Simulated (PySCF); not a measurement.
Protons, H atoms and electrons added to or taken from OS(=O)(=O)O. Isolated molecules, 0 K electronic values unless said otherwise. One relaxed conformer stands for each flexible species; it need not be the lowest. Strings in code marks are SMILES.

All values below come from ωB97X-D3(BJ)/def2-TZVP // PBE0-D3(BJ)/def2-TZVP in PySCF 2.14.0. Excitations are Tamm–Dancoff values on a coarser integration grid. The basis has no diffuse functions, so Rydberg states are missing or too high.

```tsv
species	adiabatic ionisation energy (no zero-point term) (eV)	HOMO–LUMO gap (eV)	T1 excitation (TDA) (eV)
neutral parent (`O=S(=O)(O)O` (O–S–O–H torsion -162°, O–S–O–H torsion -27°))	?	14.22	8.51
proton added at O1 (`O=S(O)(O)=[OH+]` (O–S–O–H torsion -40°, O–S–O–H torsion -40°))	18.22	15.56	?
proton added at O4 (`O=S(=O)(O)[OH2+]` (not the most basic site))	18.13	13.90	6.99
H atom removed from O4 (`O=S(=O)([O])O` (O–S–O–H torsion 53°))	–	–	–
```

Question: Some entries are withheld; supply them.

Answer: 
- neutral parent (`O=S(=O)(O)O` (O–S–O–H torsion -162°, O–S–O–H torsion -27°)), adiabatic ionisation energy (no zero-point term) (eV): 11.49
- proton added at O1 (`O=S(O)(O)=[OH+]` (O–S–O–H torsion -40°, O–S–O–H torsion -40°)), T1 excitation (TDA) (eV): 9.21
